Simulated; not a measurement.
Reactions of `C#CBN`.

Calculated with an electronic-structure code (gas phase, PBE0-D4/def2-TZVP geometries, no zero-point term in ΔE). CCSD(T)/CBS adds triple-zeta CCSD(T) − MP2 to the extrapolated MP2 energy (def2 sets, frozen cores). This one scheme is used for every species, atoms too. No spin–orbit coupling; open shells (•) take unrestricted orbitals. Spin–orbit coupling would lower the free atoms: a little for B, C. Bonds to Na, Se are less sure, by a few kJ/mol each and by 10 to 20 or more in all where they break to atoms, as the def2 sets lack core-valence functions. Scalar relativity is left out up to krypton. One conformer a species, not always the lowest.

(1) Order these by ΔE at CCSD(T)/CBS, lowest first. (Best estimate.)
A. `C#CBN` + H₂ → `BC#C` + NH₃
B. `C#CBN` → B• + 2 C• + 4 H• + N•
C. `C#CBN` + `N=CO` → `C#C/N=C/O` + `BN`
D. `C#CBN` + `CCB(F)S` → `C#CBF` + `CCB(N)S`
E. `C#CBN` + `[Na][SH]` → `NBS` + `C#[C][Na]`
F. `C#CBN` + H–F → `C#CBF` + NH₃
G. `C#CBN` + `[SiH3][SeH]` → `NB[Se][SiH3]` + acetylene

Largest T1 diagnostic: 0.015, for `C#C/N=C/O`.

Answers

(1) G (-0.12 eV), F (+0.04 eV), D (+0.24 eV), E (+0.72 eV), C (+1.05 eV), A (+1.25 eV), B (+34.76 eV).

Wall-clock times of runs on species here (2 to 13 atoms): PBE0-D4/def2-TZVP relaxation (17 runs), 0.15 to 43 s each; PBE0-D4/def2-TZVP vibrational analysis (15 runs), 0.15 s to 3.4 min each. They ran on 2 to 4 threads of various AMD EPYC and Arm Neoverse processors (where recorded). Some hosts were shared with other jobs. The program was a development build.
